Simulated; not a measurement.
Harmonic frequencies (cm⁻¹) at PBE0-D4/def2-TZVP from the program: 36, 77, 98, 158, 161, 239, 245, 330, 346, 446, 621, 644, 754, 877, 1182, 1191, 1245, 1488, 1490, 1502, 1562, 2709, 2996, 3059, 3079, 3622, 3714.

Each molecule was computed in one conformer, which needn't be the lowest.

Task: Which molecule is it?
A. `C[NH][Al]([OH])[SH]`
B. `FC(F)(F)C[O][AlH2]`
C. `C[O][Al]([NH2])[SH]`
D. `N[CH2][Al]([OH])[SH]`

Result: C.

Wall times of runs on species here: PBE0-D4/def2-TZVP vibrational analysis (4 runs), 2.5 to 10 min each. They ran on 4 threads of Arm Neoverse V1 (where recorded). Some shared hosts; development build.
